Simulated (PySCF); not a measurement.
Isomers of C5H6Si, mass 94.024 u with the commonest isotopes. Method used: B3LYP/def2-SVPD in PySCF (dipole) on a GFN2-xTB geometry, gas phase. One conformer each, none proved a minimum here; rigid rotors.

**Question.** Order these by rotational constant C, smallest first.
A. `C#CC1([SiH3])C=C1`
B. `C#CC1=C[SiH2]C1`
C. `[CH:1]#[C:2][SiH2:3][CH:4]1[CH:5]=[CH:6]1` with C2–Si3–C4–C5 -151°
D. `C1C=C(C#C)[SiH2]1`

**Answer.** C (1374 MHz), B (1485 MHz), D (1571 MHz), A (1754 MHz).

**Question.** Order these by rotational constant B, largest first.
A. `C#CC1=C[SiH2]C1`
B. `[CH:1]#[C:2][SiH2:3][CH:4]1[CH:5]=[CH:6]1` with C2–Si3–C4–C5 -151°
C. `C#CC1=CC[SiH2]1`
D. `C#CC1([SiH3])C=C1`

**Answer.** D (2695 MHz), C (1977 MHz), A (1671 MHz), B (1554 MHz).

**Question.** Order these by rotational constant A, smallest first.
A. `C1=C(C[SiH2]1)C#C`
B. `[CH:1]#[C:2][SiH2:3][CH:4]1[CH:5]=[CH:6]1` with C2–Si3–C4–C5 -151°
C. `C#CC1=CC[SiH2]1`
D. `C#CC1([SiH3])C=C1`

**Answer.** D (3704 MHz), C (6724 MHz), B (7664 MHz), A (10798 MHz).

```csv
SMILES,point group,Ia (u·Å²),Ib (u·Å²),Ic (u·Å²),κ,μa (D),μb (D),μc (D)
C#CC1=C[SiH2]C1,Cs,46.80,302.47,340.25,-0.96,0.13,0.14,0.00
C#C[SiH2]C1C=C1,C1,65.95,325.31,367.91,-0.94,1.01,0.58,0.03
C#CC1=CC[SiH2]1,Cs,75.16,255.61,321.73,-0.84,0.92,0.18,0.00
C#CC1([SiH3])C=C1,Cs,136.44,187.55,288.09,-0.04,0.16,1.24,0.00
```

Time and hardware: 4 timed runs behind this (TDDFT B3LYP/def2-SVPD; inputs of 12 atoms) needed 24 to 37 s of wall time each, on one thread of Arm Neoverse N1 or Arm Neoverse V2. The hosts were shared with other jobs, which can slow a run.
